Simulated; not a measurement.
`OC(F)O[SiH2]F` and `CCOC(O)F` differ in one atom or group.

PBE0-D4/def2-TZVP geometries, multiplicity 1. Each molecule was computed in one conformer, which needn't be the lowest.

| property | `OC(F)O[SiH2]F` |
| --- | --- |
| HOMO–LUMO gap (PBE0/def2-TZVPP) / eV | 9.84 |
| HOMO energy (PBE/def2-TZVPP) / eV | -7.81 |
| HOMO energy (PBE0/def2-TZVPP) / eV | -9.50 |
| size of the dipole moment (B3LYP/def2-TZVPP) / D | 1.63 |
| LUMO energy (PBE0/def2-TZVPP) / eV | 0.34 |
| LUMO energy (B3LYP/def2-TZVPP) / eV | 0.07 |

Give the same properties after the change, and the shifts. (Estimate.)

The program gave:
```json
{"property": "HOMO–LUMO gap (PBE0/def2-TZVPP) / eV", "`CCOC(O)F`": "9.53", "shift": "-0.31"}
{"property": "HOMO energy (PBE/def2-TZVPP) / eV", "`CCOC(O)F`": "-6.62", "shift": "1.19"}
{"property": "HOMO energy (PBE0/def2-TZVPP) / eV", "`CCOC(O)F`": "-8.30", "shift": "1.20"}
{"property": "size of the dipole moment (B3LYP/def2-TZVPP) / D", "`CCOC(O)F`": "2.39", "shift": "0.76"}
{"property": "LUMO energy (PBE0/def2-TZVPP) / eV", "`CCOC(O)F`": "1.23", "shift": "0.89"}
{"property": "LUMO energy (B3LYP/def2-TZVPP) / eV", "`CCOC(O)F`": "0.85", "shift": "0.78"}
```

With PBE0 the HOMO rises by 1.20 eV and the LUMO rises by 0.89 eV, so the gap narrows by about 0.31 eV. PBE moves the HOMO by 1.19 eV and ωB97M-V by 1.10 eV. Dipoles are sizes alone; their direction can turn.

B3LYP here is the variant with VWN-RPA as its local correlation; programs differ in this.

Positive LUMOs are unbound, so they and the gaps depend on the basis.

Wall times of runs on species here (10 to 13 atoms): PBE0-D4/def2-TZVPP single point (2 runs), 1.4 to 2.2 s each on 2 to 4 threads, plus one NVIDIA H100 GPU for one of the runs; PBE0-D4/def2-TZVP relaxation (2 runs), 6 to 35 s each on 2 to 4 threads, plus one NVIDIA H100 GPU for one of the runs. They ran on AMD EPYC 7R13 or Intel Xeon Platinum 8488C. The hosts and some GPUs were shared, so the times are rough. The program was a development build.
